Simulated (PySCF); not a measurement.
Ra(II) with different ligands

Computed with PySCF 2.14.0, BP86, def2-SVP on the ligands, density fitting, scalar-relativistic core potentials, no spin-orbit coupling, vacuum. The metal has CRENBL with ECP78. Each complex is relaxed within the symmetry of a template of the same shape. Distances are means of the shortest metal–ligand contacts, charges and spins Mulliken's; removal energies are rigid, with the ligand's formal charge and no counterpoise, so too large; for an anion taken off a cation in vacuum most of it is the attraction of opposite charges, and multiply charged cations can part far more cheaply with an electron moved from ligand to metal. Ligands: amd formamidinate, mal malondialdehyde enolate.

```tsv
complex	point group	M–first ligand (Å)	charge on M (e)	HOMO–LUMO gap (eV)	removal of one first-named ligand (eV)	strongest infrared band, degenerate modes summed (cm⁻¹)	unstable modes (below −25 cm⁻¹)
[Ra(mal)]+	C2v	2.497	1.43	3.19	12.74	1615	0
[Ra(amd)]+	C2v	2.604	1.35	2.98	13.61	–	not given
```

Q: What does the calculation give for [Ra(BH4)]+?

A: point group: C3v, M–first ligand (Å): 2.541, charge on M (e): 1.43, HOMO–LUMO gap (eV): 4.11, removal of one first-named ligand (eV): 10.92, unstable modes (below −25 cm⁻¹): not given.
```xyz
6

Ra    0.0000    0.0000   -0.0747
B     0.0000    0.0000    2.6576
H     0.0000    0.0000    3.8694
H     1.1742    0.0000    2.1786
H    -0.5871    1.0168    2.1786
H    -0.5870   -1.0169    2.1786
```

One start shape was tried for each, so a minimum needn't be the lowest isomer.

Run times: 10 timed runs behind this (inputs of 6 to 9 atoms) needed 0.1 s to 2 min of wall time each (median 15 s), on 2 threads of various Arm Neoverse and Intel Xeon processors. The hosts were shared with other jobs.
